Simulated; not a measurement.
Results at the PBE0-D4/def2-TZVP geometry: HOMO energy (ωB97M-V/def2-TZVPP) -8.62 eV; HOMO–LUMO gap (PBE/def2-TZVPP) 1.45 eV; HOMO energy (PBE0/def2-TZVPP) -6.26 eV.

**Question.** Which molecule gave them?
A. `C[S+](C)[Cu-][N]([SiH3])[SiH3]`
B. `CC(C)(C)[O][Cu]`
C. `[Cu][c]1ccccc1`
D. `CC#[N+][Cu-][NH2]`

**Answer.** B. The others give `[Cu][c]1ccccc1`: -8.69, 2.42, -6.40; `CC#[N+][Cu-][NH2]`: -7.13, 2.40, -4.86; `C[S+](C)[Cu-][N]([SiH3])[SiH3]`: -8.34, 3.39, -6.08.

Wall-clock times of runs on species here: PBE0-D4/def2-TZVP vibrational analysis (3 runs), 82 s to 3.6 min each. They ran on 2 to 4 threads of AMD EPYC 7R13 or Intel Xeon 6975P-C, plus one NVIDIA H100 GPU for 2 of the runs. Shared hosts and GPUs; development build.
